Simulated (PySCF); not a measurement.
# Electron correlation in Be (beryllium, neutral)

[He] 2p2, high-spin 3P determinant (an excited configuration). Calculation: PySCF 2.14, in x2c-QZVPPall with one added diffuse shell each of s, p type (8s5p2d1f, 40 functions); the spin-free X2C one-electron Hamiltonian (Gaussian nucleus). Frozen: nothing; 4 electrons correlated.

```json
{"level": "CCSD", "correlation energy (mhartree)": "-33.68"}
{"level": "(T)", "correlation energy (mhartree)": "-0.08"}
{"level": "CCSD(T)", "correlation energy (mhartree)": "-33.76"}
{"level": "CCSDT", "correlation energy (mhartree)": "-33.77"}
```

Diagnostics: T1 = 0.0036, D1 = 0.0069, largest double amplitude 0.062.

Is a single reference adequate?

Yes: T1 lies below 0.03 and no double amplitude reaches 0.07.

This basis was not built for core-valence correlation, so the inner-shell part is incomplete.
